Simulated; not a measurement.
A nudged elastic band was laid between two geometries of C2H3OSi (7 atoms, charge -1, multiplicity 1).

Theory: RKS B3LYP/6-31G*.

```yaml
movable_images: 5
climbing_image: yes
spring: 5.0 eV/Å²
optimiser: quadratic models (default)
start_path: through a guess of the saddle point
force_threshold: 0.05 eV/Å
iteration_limit: 60
end_points: relaxed
```

Initial state:

```xyz
7
Properties=species:S:1:pos:R:3
C -0.752 1.226 -0.273
C 0.009 0.339 0.350
Si 1.028 -0.719 1.308
O 1.212 -2.137 0.282
H -0.361 2.011 -0.945
H -1.853 1.268 -0.183
H 0.717 -1.988 -0.539
```

Final state:

```xyz
7
Properties=species:S:1:pos:R:3
C -0.849 1.438 -0.257
C -0.123 0.415 0.164
Si 0.876 -0.782 0.951
O 0.960 -2.119 -0.196
H -0.442 2.284 -0.838
H -1.934 1.538 -0.077
H 1.512 -2.774 0.254
```

Task: Which bonds break or form, and what moves?

Result: No bond is made or broken. The dihedral C2–Si3–O4–H7 goes from 0 to -180°.

Task: What energy profile does the band end with?

Result: The forces met the threshold. The highest image is number 3 of 0 to 6, 4.4 kcal/mol above the first end and 2.1 kcal/mol above the last; the last end lies 2.2 kcal/mol above the first. A vibrational analysis at the climbing image gives one clearly imaginary mode, 295i cm⁻¹: a first-order saddle point. Limits of this set-up: an anion without diffuse functions, the dipole of an ion depends on the origin.

```
image  path coordinate (Å)  energy (kcal/mol)  dihedral C2–Si3–O4–H7 (°)
    0                 0.00                0.0                          0
    1                 0.40                0.9                         22
    2                 0.80                3.2                         57
    3                 1.20                4.4                         95
    4                 1.54                3.8                        124
    5                 1.89                2.7                        152
    6                 2.23                2.2                       -180
```

Task: What is the geometry of the highest image?

Result: 
```xyz
7
Properties=species:S:1:pos:R:3
C -0.825 1.352 -0.256
C -0.081 0.383 0.255
Si 0.936 -0.747 1.134
O 0.781 -2.273 0.238
H -0.467 2.054 -1.027
H -1.871 1.538 0.036
H 1.527 -2.308 -0.380
```

Task: What are the harmonic wavenumbers there?

Result: 295i, 158, 266, 428, 517, 652, 695, 856, 870, 1046, 1473, 1731, 2971, 2983, 3743 cm⁻¹.

The run took 100 s on 1 thread of Intel(R) Xeon(R) 6975P-C (Granite Rapids), on a shared host, peak memory 0.24 GiB.
